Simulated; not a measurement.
MoSF₄. The state is a singlet with charge 0. Geometry r2SCAN-D4/def2-SVP, basis def2-TZVP.

| run | HOMO (eV) | LUMO (eV) |
| --- | --- | --- |
| A | -9.20 | -5.15 |
| B | -9.31 | -5.05 |
| C | -8.69 | -5.43 |
| D | -9.72 | -4.67 |
| E | -8.30 | -5.33 |
| F | -11.84 | -2.38 |

In the def2 sets Mo takes a core potential; there is no spin–orbit coupling. HSE06 is defined as in plane-wave codes, on full-range PBE exchange.

The runs used HSE06, PBE, PBE0, r2SCAN, r2SCANh, ωB97M-V. Estimate which is which.

A r2SCANh (10 % exact exchange); B HSE06 (range-separated); C r2SCAN (0 % exact exchange); D PBE0 (25 % exact exchange); E PBE (0 % exact exchange); F ωB97M-V (range-separated). Exact exchange lowers occupied and raises empty levels; among semilocal functionals meta-GGAs tend to open the gap a little, and such runs are hard to tell apart. The gap grows from 2.97 eV (PBE) to 9.46 eV (ωB97M-V). The restricted singlet is unstable towards broken spin symmetry in Hartree–Fock (as tested in another run); at r2SCANh-D4/def2-TZVP, HSE06-D4/def2-TZVP, r2SCAN-D4/def2-TZVP, PBE0-D4/def2-TZVP and others this wasn't settled.

Run times: 6 timed runs behind this (inputs of 6 atoms) needed 2.6 to 14 s of wall time each (median 5.4 s), on 2 threads of AMD EPYC 7R13. For example: PBE0-D4/def2-TZVP single point, 4.4 s; wB97M-V/def2-TZVP single point, 14 s. The times give a sense of scale, and aren't a controlled comparison. The hosts were shared, and the program was a development build.
